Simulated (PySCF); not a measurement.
# Electronic absorption of C3H9BrOSi

C3H9BrOSi.
Z-matrix (Å and degrees, PBE0-D3(BJ)/def2-SVP geometry), rows numbered from 1:
```
C 
C   1  1.5192
C   2  1.5129  1  112.40
O   3  1.4126  2  109.69  1  -179.95
Si  4  1.6481  3  125.32  2   169.39
Br  5  2.2323  4  109.79  3   -55.79
H   1  1.0996  2  111.27  3  -179.57
H   1  1.1020  2  111.55  3   -59.58
H   1  1.1020  2  111.45  3    60.51
H   2  1.1025  1  110.58  3  -120.89
H   2  1.1025  1  110.77  3   121.49
H   3  1.1065  2  109.91  1   -58.81
H   3  1.1073  2  110.17  1    58.90
H   5  1.4814  4  107.12  3  -174.05
H   5  1.4900  4  112.04  3    62.17
```

Computed, not measured: TDDFT wB97X-D/def2-SVPD, vertical, gas phase, core orbitals frozen in the response (PySCF 2.14.0, density-fitted response routines). Relativistic effects, spin–orbit coupling among them, are left out although an element past zinc is present.

List the vertical singlet excitations with oscillator strengths and describe the spectrum.

| state | E (eV) | λ (nm) | ν̃ (cm⁻¹) | f | \|μ\| (D) | main configurations (H = HOMO, L = LUMO) |
| --- | --- | --- | --- | --- | --- | --- |
| S1 | 7.17 | 173.0 | 57790 | 0.030 | 1.04 | H→L (89%) |
| S2 | 7.45 | 166.5 | 60060 | 0.036 | 1.12 | H-2→L (66%), H-1→L (24%) |
| S3 | 7.61 | 162.9 | 61400 | 0.0054 | 0.43 | H→L+1 (54%), H→L+2 (24%) |
| S4 | 7.78 | 159.4 | 62730 | 0.013 | 0.66 | H-1→L (42%), H-1→L+1 (22%), H-2→L (13%) |
| S5 | 7.88 | 157.3 | 63560 | 0.021 | 0.83 | H-1→L+1 (34%), H-1→L+2 (13%), H-1→L (11%) |
| S6 | 8.18 | 151.6 | 65980 | 0.028 | 0.94 | H-2→L+1 (34%), H→L+2 (18%), H-2→L+2 (12%) |
| S7 | 8.21 | 151.1 | 66190 | 0.015 | 0.70 | H→L+2 (27%), H-2→L+1 (18%), H→L+1 (15%) |
| S8 | 8.49 | 146.1 | 68450 | 0.066 | 1.43 | H-2→L+2 (24%), H-1→L+2 (18%), H-2→L+3 (11%) |
| S9 | 8.57 | 144.6 | 69150 | 0.022 | 0.82 | H-3→L (41%), H-1→L+2 (9%) |
| S10 | 8.61 | 144.0 | 69470 | 0.021 | 0.81 | H-1→L+2 (34%), H-2→L+2 (24%), H-1→L+1 (10%) |

Triplets (Tamm–Dancoff): T1 6.76 eV, H→L (86%); T2 7.00 eV, H-2→L (62%), H-1→L (23%); T3 7.36 eV, H→L+1 (42%), H→L+2 (20%), H-1→L+1 (11%); T4 7.45 eV, H-1→L (44%), H-2→L (18%).

The lowest singlet lies at 7.17 eV (173 nm, vacuum ultraviolet) and is weak; its leading configuration is HOMO→LUMO (89%). The strongest level in the table is S8 at 8.49 eV (146 nm, f = 0.066). Löwdin shares by element: HOMO bromine 68%, silicon 13%, hydrogen 12% or more; LUMO bromine 48%, silicon 24%, hydrogen 8% or more, oxygen 8%. Weighted by f, the mean energy of these states is 8.05 eV. Of the 10 states listed, 9 reach f = 0.01 and none stays under 0.0005. The listed states span 1.45 eV, and the widest gap between neighbours is 0.30 eV (S5 to S6). All these states lie below the vertical ionisation energy of 10.52 eV (ΔSCF). Singlets were solved by full linear response, triplets in the Tamm–Dancoff approximation.

One conformer stands for the species.

Timing: the TDDFT wB97X-D/def2-SVPD run behind this (15 atoms in its input) needed 3.8 min on one thread (processor not recorded).
